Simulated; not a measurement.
Species: Ce+. Configuration: [Xe] 4f1 5d2 (the NIST ground configuration).

Calculated with a radial shooting solver on a logarithmic mesh with Libxc functionals: scalar-relativistic Kohn-Sham, PBEsol, spin-polarised, spherical densities, point nucleus; open shells are filled with parallel spins first (spin-orbit coupling, left out, can overturn this in heavy ions).

Energy parts (eV):
part                      energy
total                 -241008.56
kinetic                255438.96
electron-nucleus      -583691.23
Hartree                 92844.42
exchange-correlation    -5600.72

Orbitals (lengths in bohr, moments of r in powers of bohr; r(90%) holds 90 % of the orbital's charge):
orbital  occ.  eigenvalue (eV)  r(90%)      <r^4>
1s down     1        -40256.64  0.0443  1.777e-06
1s up       1        -40256.63  0.0443  1.777e-06
2s up       1        -6449.044   0.163  0.0002933
2s down     1        -6448.988   0.163  0.0002933
2p up       3        -5776.875   0.150  0.0002147
2p down     3        -5776.834   0.150  0.0002147
3s up       1        -1391.512   0.409    0.01193
3s down     1        -1391.234   0.409    0.01193
3p up       3        -1177.772   0.415    0.01247
3p down     3        -1177.493   0.415    0.01246
3d up       5        -873.9665   0.397    0.01035
3d down     5        -873.7270   0.397    0.01034
4s up       1        -284.6770   0.915     0.3056
4s down     1        -283.8798   0.915     0.3054
4p up       3        -214.8905   0.981     0.4011
4p down     3        -214.0906   0.981     0.4009
4d up       5        -114.4701    1.12     0.6729
4d down     5        -113.6570    1.12     0.6717
5s up       1         -44.8426    2.19      10.08
5s down     1         -43.7923    2.18      9.904
5p up       3         -27.6425    2.60      19.64
5p down     3         -26.4591    2.58      19.19
4f up       1          -9.5853    1.95      8.398
4f down     0          -8.6497    1.91      7.814
5d up       2          -7.6998    4.35      154.9
5d down     0          -6.3093    4.42      166.0

The highest occupied level is 5d up at -7.700 eV. The configuration is held as typed, so some empty levels lie below it. For comparison, the ionisation energy in NIST's Atomic Spectra Database is 10.96 eV (semi-empirical). In exact Kohn-Sham theory the highest level is minus the ionisation energy, but local and semilocal functionals leave it too shallow, through self-interaction and a potential that decays too fast; potentials with the right tail come closer.

The run behind this took 0.25 s (wall time) on one thread (processor not recorded).
